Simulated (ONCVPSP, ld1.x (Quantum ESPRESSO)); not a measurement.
**Pseudopotentials across the periodic table**

Generated with ld1.x 7.5 (TM, RRKJ, ultrasoft, PAW), atompaw 4.2 or ONCVPSP 4.0.1. The cutoff is in Ry: for ld1.x and atompaw files where the sum of valence levels is converged to 10 mRy in a Bessel basis, for ONCV files where the hardest occupied wave has 1 mHa per electron of residual kinetic energy. The error is the largest all-electron minus pseudo excitation energy over each file’s own four to seven test configurations (ionisations up to +4, promotions, holes and added fractions of an electron), all of which were solved. The labels leave out finer settings (local radius, basis sizes, second energies), which also bear on the numbers. Spin-polarised tests are not counted. The rows are a selection from randomly drawn settings: files with unsolved tests, undetermined cutoffs or missed reference levels are left out.

A true bound ghost makes a file unfit for plane-wave use even where its test errors are small: the radial tests pick states by their node count and pass the ghost by.

```tsv
element	potential	cutoff (Ry)	largest error (meV)	bound ghosts
Al	TM, PBEsol, scalar-relativistic, rc 2.10/2.68/1.75 (spd), local d, core correction yes, reference 3s2 3p0.5	10	+20	none
Cd	TM, PBE, fully relativistic, rc 1.80/3.10/1.60 (spd), local s, core correction yes, reference 4d10 5s2 5p0	70	-230	none
Hf	ONCV, revPBE, fully relativistic, rc 2.10/2.35/2.55 (spd), local smoothed, core correction yes, reference 5s2 5p6 5d2 6s1.75 6p0.25, qcut 6.1/5/5.3, projectors 2/2/2	22	+21	none
Hg	ONCV, PBE, scalar-relativistic, rc 2.35/2.45/1.30 (spd), local smoothed, core correction yes, reference 5d10 6s2, qcut 2.5/3.8/6.7, projectors 2/2/2	42	-97	s
At	ONCV, LDA (Perdew-Wang 92), scalar-relativistic, rc 1.50/1.60/1.05 (spd), local smoothed, core correction yes, reference 5s2 5p6 5d10 6s2 6p5, qcut 14.8/10/8.6, projectors 2/2/2	75	-318	s, p
Pa	ONCV, PBE, scalar-relativistic, rc 2.25/2.95/1.35/2.05 (spdf), local smoothed, core correction no, reference 5d10 5f2 6s2 6p6 6d1 7s1, qcut 5.2/3.6/9.4/7.2, projectors 2/1/3/1	77	-5.3	s, p
```

**Question.** Fill in the row for Se: ONCV, PBEsol, scalar-relativistic, rc 1.30/1.30 (sp), local p, core correction yes, reference 4s2 4p4, qcut 5.7/7, projectors 2/0.

**Answer.** cutoff 193 Ry, largest error -52 meV, bound ghosts: none.

**Question.** Fill in the row for Sr: ONCV, PBE, scalar-relativistic, rc 2.35/2.05/2.20 (spd), local smoothed, core correction no, reference 4s2 4p6 5s1 5p1, qcut 5.1/5.4/4.8, projectors 2/2/2.

**Answer.** cutoff 16 Ry, largest error -12 meV, bound ghosts: none.

Run times: 8 timed runs behind this took 1.1 to 6.9 s of wall time each (median 3.5 s), on one thread (processor not recorded).
